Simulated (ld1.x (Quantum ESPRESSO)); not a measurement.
## plutonium, TM: configuration errors across variants

ld1.x (Quantum ESPRESSO) 7.5 input, shortened:

```
&input
   title='Pu', zed=94., rel=1, dft='BLYP', iswitch=3,
   config='[Rn] 5f6 6d0 7s1 7p1'
 /
 &inputp
   pseudotype=2, tm=.true., lloc=0,
   nlcc=.true., new_core_ps=.true., rcore=1.70
 /
4
7P  2  1   1.00   0.00  4.20  4.20  0.0
6D  3  2   0.00   0.00  2.75  2.75  0.0
5F  4  3   6.00   0.00  1.85  1.85  0.0
7S  1  0   1.00   0.00  2.85  2.85  0.0
 &test
   configts(1)='5f6 6d0 7s1 7p1'
 /
```

All-electron excitation energies from the reference (eV): (1) 5f6 6d0 7s2 7p0 -3.049; (2) 5f6 6d0 7s1 7p0 3.246; (3) 5f6 6d0 7s0 7p0 15.079; (4) 5f6 6d0 7s0 7p2 3.375; (5) 5f6 6d0 7s1.5 7p0 -0.554; (6) 5f7 6d0 7s0 7p0 5.550; (7) 5f5 6d1 7s1 7p0 5.532.

3 further variants failed, have other tests or another functional or relativity, and are left out.

Errors AE − PS in meV (a dash: test not solved or not reliable):

```tsv
change	(1)	(2)	(3)	(4)	(5)	(6)	(7)	bound ghosts
base	-3.7	-4.0	-35	-12	-2.7	-553	-404	none
all radii but the core radius scaled by about 0.92 (s 2.62, p 3.84, d 2.52, f 1.70 bohr)	-1.0	-4.1	-34	-10	-2.2	-512	-329	none
wave 7s (bound): rc 2.85 bohr becomes 7s (bound): rc 2.88 bohr	-3.7	-4.0	-35	-12	-2.7	-553	-404	none
wave 6d (bound): rc 2.75 bohr becomes 6d (bound): rc 2.78 bohr	-3.7	-4.0	-35	-12	-2.7	-553	-403	none
wave 7p (bound): rc 4.20 bohr becomes 7p (bound): rc 4.12 bohr	-3.5	-4.0	-36	-12	-2.6	-551	-406	none
wave 5f (bound): rc 1.85 bohr becomes 5f (bound): rc 2.02 bohr	-3.6	-4.0	-35	-12	-2.7	-538	-365	none
```

Give the same row for: core correction Bessel-smoothed model core inside 1.10 bohr.

-3.8, -4.0, -35, -12, -2.8, -557, -418; bound ghosts: none.

Timing: 7 timed runs behind this took 2.7 to 2.8 s of wall time each (median 2.7 s), on one thread (processor not recorded).
